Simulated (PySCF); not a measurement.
# AtPb⁺: from constants to spectrum

RHF-CCSD(T) constants of AtPb⁺, ¹Σ⁺ (singlet), closed shell (PySCF, scalar-relativistic core potentials, basis sets At cc-pVDZ-PP with ECP60, Pb cc-pVDZ-PP with ECP60; masses 209.9871 and 207.9766 u):

| Quantity | Value |
| --- | --- |
| ωe | 168.1 cm⁻¹ |
| ωexe | 0.217 cm⁻¹ |
| Be | 0.020554 cm⁻¹ |
| αe | 3.57e-05 cm⁻¹ |
| D (centrifugal) | 1.23e-09 cm⁻¹ |

Problem. Give the vibrational terms G(v) and spacings up to v = 6.

Solution. G(v) = ωe(v+½) − ωexe(v+½)².

```
v  G(v) (cm⁻¹)  G(v) − G(v−1)  Bv (cm⁻¹)
0         84.0                   0.02054
1        251.7          167.7    0.02050
2        418.9          167.2    0.02046
3        585.7          166.8    0.02043
4        752.1          166.4    0.02039
5        918.0          165.9    0.02036
6       1083.5          165.5    0.02032
```

Correlated steps freeze 8 core orbitals. Spin–orbit coupling is left out, which matters for elements this heavy, above all for dissociation energies.
